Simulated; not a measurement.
Ideal-gas functions of C$_{2}$H$_{3}$AlClF (`C=[C](Cl)[AlH][F]`) at 800 K and 1 bar, from a frequency run at PBE0-D4/def2-TZVP.

Molar mass 108.48 g/mol, point group Cs (symmetry number 1), electronic degeneracy 1, moments of inertia 106.947, 248.948, 355.896 u Å². Harmonic wavenumbers (cm⁻¹, unscaled): 63, 92, 258, 280, 321, 506, 514, 655, 724, 787, 872, 962, 1122, 1411, 1642, 1974, 3134, 3223.

Use S(trans) = R[1.5 ln M + 2.5 ln T − 1.1517]; rotational temperatures θ = 24.2544 K / I; S(rot) = R[ln(√π/σ · √(T³/θAθBθC)) + 1.5]; for each mode x = 1.438777 ν̃/T, S = R[x/(eˣ − 1) − ln(1 − e⁻ˣ)] and H = RT x/(eˣ − 1); 1 cm⁻¹ = 0.0119627 kJ/mol; R = 8.31446 J/(mol·K).

**Question.** By hand: the entropy, in J/(mol·K).

**Answer.** Translation 187.8. Rotation: θ = 0.2268, 0.0974, 0.0682 K, giving 127.6. Vibration, mode by mode: 26.43, 23.28, 14.77, 14.11, 13.00, 9.38, 9.26, 7.42, 6.68, 6.09, 5.38, 4.72, 3.76, 2.50, 1.80, 1.12, 0.20, 0.17, in all 150.0. Electronic 0.0. Sum 465.4 J/(mol·K).

**Question.** By hand: H − E and G − E in kJ/mol, counted from the electronic energy.

**Answer.** Zero-point energy ½ × 18540 × 0.0119627 = 110.9; thermal vibration 56.3; translation, rotation and pV give 4 RT = 26.6. H − E = 193.8 kJ/mol, and G − E = 193.8 − 800 × 465.4/1000 = -178.5 kJ/mol.

Vibration gives 32 % of the entropy, 49.7 J/(mol·K) of it from the modes under 150 cm⁻¹: soft modes count most, and the harmonic formula is weakest for them. The sum counts one conformer and one mirror image; others add a mixing term.

Wall times of runs on this molecule (8 atoms): PBE0-D4/def2-TZVP relaxation, 44 s; PBE0-D4/def2-TZVP vibrational analysis, 3.4 min. They ran on 2 threads of Arm Neoverse V1. The hosts were shared, so the times are rough. The program was a development build.
